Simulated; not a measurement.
Molecule: C$_{4}$H$_{5}$, charge 0, multiplicity 2. 
Coordinates optimised at B3LYP-D3(BJ)/def2-TZVP:
```
C
C 1 1.3114
H 2 1.0758 1 148.84
C 1 1.4490 2 63.60 3 178.42
H 4 1.0902 1 129.72 2 114.82
C 1 1.4702 2 150.29 3 -0.61
H 6 1.0899 1 112.05 2 1.58
H 6 1.0931 7 109.08 1 122.22
H 6 1.0937 7 109.09 8 116.17
```
Charge 0, spin multiplicity 2.

Basis-set convergence of Hartree-Fock and CCSD(T) correlation energies (hartree) with the program. Frozen core in correlated methods unless marked; unrestricted references for open shells; no spin-orbit coupling. No relativistic terms.

```csv
basis,functions,E(HF),"E(corr, CCSD(T))"
aug-cc-pVDZ,137,-154.25708,-0.58955
aug-cc-pVTZ,299,?,?
```

Question: Fill in the missing entries.

Answer: 
- aug-cc-pVTZ, E(HF): -154.29491
- aug-cc-pVTZ, E(corr, CCSD(T)): -0.69321
